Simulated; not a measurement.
Species: U44+. Configuration: [Kr] 4d10 4f2.

Method: Dirac Kohn-Sham, BLYP, spin-unpolarised, spherical densities, finite nucleus; open shells fill j = l - 1/2 first; Fermi nuclear charge, rms radius 5.8571 fm; computed with a radial shooting solver on a logarithmic mesh with Libxc functionals.

Energy parts (hartree):
part                       energy
total                 -26853.6000
kinetic                33089.0925
electron-nucleus      -65828.9971
Hartree                 6286.6472
exchange-correlation    -400.3426

Orbitals (lengths in bohr, moments of r in powers of bohr; r(max) is where P^2 peaks; r(90%) holds 90 % of the orbital's charge):
orbital  occ.  eigenvalue (hartree)  r(90%)      <r>    r(max)      <r^2>
1s1/2       2             -4321.249  0.0253  0.01366  0.008131  0.0002621
2s1/2       2             -864.7938  0.0895  0.05655   0.04858   0.003860
2p1/2       2             -837.2917  0.0775  0.04576   0.03464   0.002656
2p3/2       4             -696.6257  0.0910  0.05599   0.04357   0.003821
3s1/2       2             -270.4460   0.216   0.1465    0.1368    0.02469
3p1/2       2             -257.9069   0.208   0.1375    0.1266    0.02215
3p3/2       4             -225.0734   0.232   0.1554    0.1441    0.02803
3d3/2       4             -205.1034   0.208   0.1340    0.1108    0.02101
3d5/2       6             -198.4291   0.214   0.1392    0.1155    0.02256
4s1/2       2             -114.6484   0.432   0.3037    0.2962     0.1040
4p1/2       2             -108.9992   0.431   0.2997    0.2910     0.1021
4p3/2       4             -99.03925   0.470   0.3286    0.3208     0.1224
4d3/2       4             -90.12644   0.465   0.3178    0.3049     0.1158
4d5/2       6             -88.14845   0.476   0.3258    0.3130     0.1215
4f5/2       2             -77.26838   0.445   0.2981    0.2555     0.1010
4f7/2       0             -76.67695   0.450   0.3016    0.2588     0.1032
5s1/2       0             -62.43404   0.755   0.5427    0.5499     0.3291
5p1/2       0             -59.79380   0.765   0.5464    0.5532     0.3351
5p3/2       0             -55.90552   0.819   0.5869    0.5973     0.3860

The highest occupied level is 4f5/2 at -2102.6 eV. For comparison, the ionisation energy in NIST's Atomic Spectra Database is 2140 eV (theoretical). In exact Kohn-Sham theory the highest level is minus the ionisation energy; the functional's error, spin-orbit coupling or QED terms that a run lacks, the filling of open shells and the uncertainty of a tabulated value can all part the two. The electron density at the nucleus is 6.13e+06 e/bohr^3.

Beside tabulated values, note that spin-unpolarised runs miss the spin-polarisation part of the exchange energy of open shells.

Time and hardware: the run behind this took 0.11 s on one thread (processor not recorded).
